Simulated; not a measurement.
Fr+, configuration [Xe] 4f14 5d10 6s1 6p6 7p1 (not the ground configuration).

Calculated with a radial shooting solver on a logarithmic mesh with Libxc functionals: scalar-relativistic Kohn-Sham, r2SCAN, spin-unpolarised, spherical densities, finite nucleus; meta-GGA in the generalised Kohn-Sham scheme; Fermi nuclear charge, rms radius 5.6951 fm.

Energy parts (eV):
part                       energy
total                  -659874.62
kinetic                 759102.43
electron-nucleus      -1655890.45
Hartree                 248556.40
exchange-correlation    -11643.00

Orbitals (lengths in bohr, moments of r in powers of bohr):
| orbital | occ. | eigenvalue (eV) | <1/r> |
|---|---|---|---|
| 1s | 2 | -101441.3 | 111.3 |
| 2s | 2 | -18602.35 | 26.23 |
| 2p | 6 | -15729.86 | 22.50 |
| 3s | 2 | -4611.965 | 9.713 |
| 3p | 6 | -3799.188 | 8.648 |
| 3d | 10 | -3029.886 | 8.063 |
| 4s | 2 | -1133.639 | 4.206 |
| 4p | 6 | -866.5513 | 3.751 |
| 4d | 10 | -575.2749 | 3.381 |
| 4f | 14 | -259.6671 | 3.018 |
| 5s | 2 | -238.2880 | 1.832 |
| 5p | 6 | -159.4909 | 1.586 |
| 5d | 10 | -71.4871 | 1.277 |
| 6s | 1 | -40.4787 | 0.7476 |
| 6p | 6 | -22.9680 | 0.5974 |
| 7s | 0 | -7.8214 | 0.2746 |
| 6d | 0 | -6.5716 | 0.3553 |
| 7p | 1 | -5.1153 | 0.2045 |

The highest occupied level is 7p at -5.115 eV. The configuration is held as typed, so some empty levels lie below it. Summed over all electrons, <r^2> = 97.15 bohr^2, which gives a Langevin (diamagnetic) susceptibility term of -76.9 x 10^-6 cm^3/mol. The electron density at the nucleus is 4.456e+06 e/bohr^3 (large components only).

Time and hardware: the run behind this took 0.2 s (wall time) on one thread (processor not recorded).
